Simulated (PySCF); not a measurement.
PySCF input file for In(H)(F)2(AsH3) (AsF₂H₄In), SMILES [AsH3].[F][InH][F] (of its parts, which are bonded in the computed structure), neutral, multiplicity 1, TDDFT-CAM-B3LYP/def2-SVPD. The structure is a stationary point at B3LYP-D3(BJ)/def2-SVP. The structure was generated by enumeration; whether it is a known compound was not checked. The def2 effective core potentials stand for the cores of In; spin–orbit coupling is left out.

```python
import numpy as np
from pyscf import gto, scf, dft, tdscf

mol = gto.M(
    atom='''
    In    0.55320880    0.88498477    0.22113477
    H     2.15584478    1.22281721   -0.25666295
    F    -0.04370483    0.72383869    2.09246313
    F    -1.04879226    1.26447767   -0.89498614
    As   -0.50230537   -1.68985025   -0.57237849
    H    -0.76094204   -1.83366645   -2.05665457
    H    -1.94211865   -1.74098945   -0.11733019
    H    -0.15146420   -3.14220354   -0.29375903
    ''',
    basis='def2-SVPD',
    ecp={'In': 'def2-svp'},
    charge=0,
    spin=0,
    max_memory=1600,
    verbose=4,
)
mf = dft.RKS(mol, xc='cam-b3lyp').density_fit(auxbasis='def2-universal-jkfit')
mf.grids.level = 3
mf.conv_tol = 1e-9
mf.max_cycle = 100
mf.kernel()
mf.grids = dft.Grids(mol).set(level=1).build(with_non0tab=True)  # coarser grid for the response kernel
td = tdscf.TDDFT(mf)
td.singlet = True
td.nstates = 10
td.conv_tol = 1e-4
td.positive_eig_threshold = 1e-6
td.kernel(x0=td.get_init_guess(mf, 15))
td.analyze()
tt = tdscf.TDA(mf)
tt.singlet = False
tt.nstates = 4
tt.conv_tol = 1e-4
tt.positive_eig_threshold = 1e-6
tt.kernel(x0=tt.get_init_guess(mf, 9))
tt.analyze(verbose=3)
```

Log of the run:

```
PySCF version 2.14.0

[INPUT] verbose = 4
[INPUT] num. atoms = 8
[INPUT] num. electrons = 76
[INPUT] charge = 0
[INPUT] spin (= nelec alpha-beta = 2S) = 0
[INPUT] symmetry False subgroup None
[INPUT] Mole.unit = angstrom
[INPUT] Symbol           X                Y                Z      unit          X                Y                Z       unit  Magmom
[INPUT]  1 In     0.553208800000   0.884984770000   0.221134770000 AA    1.045413121699   1.672378839711   0.417884151919 Bohr   0.0
[INPUT]  2 H      2.155844780000   1.222817210000  -0.256662950000 AA    4.073956201273   2.310789627305  -0.485022681823 Bohr   0.0
[INPUT]  3 F     -0.043704830000   0.723838690000   2.092463130000 AA   -0.082590159021   1.367856882464   3.954182241450 Bohr   0.0
[INPUT]  4 F     -1.048792260000   1.264477670000  -0.894986140000 AA   -1.981930132964   2.389516486928  -1.691278689882 Bohr   0.0
[INPUT]  5 As    -0.502305370000  -1.689850250000  -0.572378490000 AA   -0.949219580198  -3.193354164028  -1.081638585692 Bohr   0.0
[INPUT]  6 H     -0.760942040000  -1.833666450000  -2.056654570000 AA   -1.437972052268  -3.465127394303  -3.886513870135 Bohr   0.0
[INPUT]  7 H     -1.942118650000  -1.740989450000  -0.117330190000 AA   -3.670072349910  -3.289993246257  -0.221721925243 Bohr   0.0
[INPUT]  8 H     -0.151464200000  -3.142203540000  -0.293759030000 AA   -0.286225855676  -5.937904118239  -0.555124113318 Bohr   0.0

nuclear repulsion = 401.905001164709
number of shells = 60
number of NR pGTOs = 253
number of NR cGTOs = 148
basis = def2-SVPD
ecp = {'In': 'def2-svp'}


[settings echo left out]
init E= -2605.21600225389
  HOMO = -0.631191561719037  LUMO = -0.551823121629212  gap/eV = 2.15973
cycle= 1 E= -2626.78118508639  delta_E= -21.6  |g|= 1.98  |ddm|= 12.8
  HOMO = -0.0801895882997067  LUMO = -0.073014572436411  gap/eV = 0.19524
cycle= 2 E= -2626.38629316619  delta_E= 0.395  |g|= 2.66  |ddm|= 6.62
  HOMO = -0.347058156101713  LUMO = -0.0273571662668467  gap/eV = 8.69951
cycle= 3 E= -2627.72714272318  delta_E= -1.34  |g|= 0.539  |ddm|= 2.85
  HOMO = -0.353251363411017  LUMO = -0.024101483322805  gap/eV = 8.95662
cycle= 4 E= -2627.76602766969  delta_E= -0.0389  |g|= 0.288  |ddm|= 0.606
  HOMO = -0.372591628880181  LUMO = -0.0156363382261372  gap/eV = 9.71325
cycle= 5 E= -2627.77979205756  delta_E= -0.0138  |g|= 0.0239  |ddm|= 0.227
  HOMO = -0.371446442530741  LUMO = -0.014806151238732  gap/eV = 9.70468
cycle= 6 E= -2627.77991795177  delta_E= -0.000126  |g|= 0.0136  |ddm|= 0.0391
  HOMO = -0.37175652602582  LUMO = -0.014945390881028  gap/eV = 9.70933
cycle= 7 E= -2627.77995104296  delta_E= -3.31e-05  |g|= 0.00451  |ddm|= 0.0162
  HOMO = -0.371874275187405  LUMO = -0.0150553908323154  gap/eV = 9.70954
cycle= 8 E= -2627.77995541447  delta_E= -4.37e-06  |g|= 0.00115  |ddm|= 0.00598
  HOMO = -0.371837694429771  LUMO = -0.0150175741585856  gap/eV = 9.70957
cycle= 9 E= -2627.77995565722  delta_E= -2.43e-07  |g|= 0.000288  |ddm|= 0.0021
  HOMO = -0.371840510099234  LUMO = -0.0150046519480963  gap/eV = 9.71000
cycle= 10 E= -2627.77995568169  delta_E= -2.45e-08  |g|= 4.65e-05  |ddm|= 0.000574
  HOMO = -0.371839762620364  LUMO = -0.0150030259626034  gap/eV = 9.71002
cycle= 11 E= -2627.77995568304  delta_E= -1.35e-09  |g|= 1.47e-05  |ddm|= 0.000136
  HOMO = -0.371839728404429  LUMO = -0.0150036495905251  gap/eV = 9.71000
cycle= 12 E= -2627.77995568312  delta_E= -7.96e-11  |g|= 3.52e-06  |ddm|= 2.8e-05
  HOMO = -0.371839588917248  LUMO = -0.0150033492828572  gap/eV = 9.71001
Extra cycle  E= -2627.77995568313  delta_E= -1.68e-11  |g|= 2.18e-06  |ddm|= 9.38e-06
converged SCF energy = -2627.77995568313
tot grids = 35912
Overwritten attributes  positive_eig_threshold  of <class 'pyscf.tdscf.rks.TDDFT'>


******** <class 'pyscf.tdscf.rks.TDDFT'> for <class 'pyscf.df.df_jk.DFRKS'> ********
nstates = 10 singlet
deg_eia_thresh = 1.000e-03
wfnsym = None
conv_tol = 0.0001
eigh lindep = 1e-12
eigh level_shift = 0
eigh max_cycle = 100


Excitation energies (eV)
[6.78645167 6.95868481 7.24919499 7.31922535 7.38379224 7.5108405
 7.66228853 7.83414783 8.05520882 8.13513398]

** Singlet excitation energies and oscillator strengths **
Excited State   1:      6.78645 eV    182.69 nm  f=0.2668
      38 -> 39        0.61635
      38 -> 40       -0.26923
Excited State   2:      6.95868 eV    178.17 nm  f=0.3071
      38 -> 39        0.29010
      38 -> 40        0.59764
      38 -> 42        0.11552
Excited State   3:      7.24919 eV    171.03 nm  f=0.0246
      35 -> 39        0.27955
      35 -> 40       -0.11724
      37 -> 39        0.20295
      38 -> 41       -0.55508
Excited State   4:      7.31923 eV    169.40 nm  f=0.0886
      33 -> 39        0.17220
      35 -> 39        0.10015
      36 -> 39       -0.34391
      36 -> 40        0.13279
      37 -> 39       -0.41424
      37 -> 40        0.17834
      38 -> 41       -0.20101
Excited State   5:      7.38379 eV    167.91 nm  f=0.0579
      33 -> 39       -0.14973
      36 -> 39       -0.46615
      36 -> 40        0.20638
      37 -> 39        0.28209
      37 -> 40       -0.21516
      37 -> 41       -0.14228
Excited State   6:      7.51084 eV    165.07 nm  f=0.0056
      35 -> 39        0.52212
      35 -> 40       -0.22355
      38 -> 41        0.29300
      38 -> 43       -0.13201
Excited State   7:      7.66229 eV    161.81 nm  f=0.0833
      37 -> 39        0.21024
      37 -> 40        0.48987
      37 -> 42       -0.11612
      38 -> 42        0.35275
      38 -> 44       -0.11579
Excited State   8:      7.83415 eV    158.26 nm  f=0.0387
      33 -> 39       -0.11812
      34 -> 39        0.21588
      34 -> 40       -0.11598
      35 -> 41        0.10544
      37 -> 39        0.16200
      37 -> 40        0.28837
      38 -> 42       -0.32798
      38 -> 43       -0.30910
      38 -> 44        0.14204
Excited State   9:      8.05521 eV    153.92 nm  f=0.0484
      33 -> 39        0.10780
      34 -> 39        0.25666
      37 -> 40       -0.16422
      38 -> 42        0.36110
      38 -> 43       -0.40430
      38 -> 45        0.10072
Excited State  10:      8.13513 eV    152.41 nm  f=0.0024
      36 -> 39        0.26092
      36 -> 40        0.55170
      36 -> 41        0.11954
      36 -> 42       -0.17977
      38 -> 43       -0.13687

** Transition electric dipole moments (AU) **
state          X           Y           Z        Dip. S.      Osc.
  1         0.5463      1.1084      0.2787      1.6047      0.2668
  2         0.6529      1.1240      0.3338      1.8011      0.3071
  3        -0.1639      0.2930     -0.1614      0.1387      0.0246
  4         0.6821      0.0890     -0.1444      0.4941      0.0886
  5        -0.4303     -0.0135      0.3670      0.3200      0.0579
  6        -0.1047     -0.0577      0.1262      0.0302      0.0056
  7         0.0609     -0.6632      0.0044      0.4436      0.0833
  8         0.0306      0.3719      0.2493      0.2014      0.0387
  9        -0.3044     -0.3348      0.2010      0.2452      0.0484
 10         0.0264     -0.0292     -0.1027      0.0121      0.0024

WARN: ECP detected. Skipping calculation of transition velocity and magnetic dipole moments, which have not yet been implemented.

Overwritten attributes  positive_eig_threshold  of <class 'pyscf.tdscf.rks.TDA'>


******** <class 'pyscf.tdscf.rks.TDA'> for <class 'pyscf.df.df_jk.DFRKS'> ********
nstates = 4 triplet
deg_eia_thresh = 1.000e-03
wfnsym = None
conv_tol = 0.0001
eigh lindep = 1e-12
eigh level_shift = 0
eigh max_cycle = 100


Excitation energies (eV)
[5.75557719 6.20204342 6.25271928 6.42673387]

** Triplet excitation energies and oscillator strengths **
Excited State   1:      5.75558 eV    215.42 nm  f=0.0000
Excited State   2:      6.20204 eV    199.91 nm  f=0.0000
Excited State   3:      6.25272 eV    198.29 nm  f=0.0000
Excited State   4:      6.42673 eV    192.92 nm  f=0.0000
```

The run converged.

Cost: around 7 core-minutes (rough).
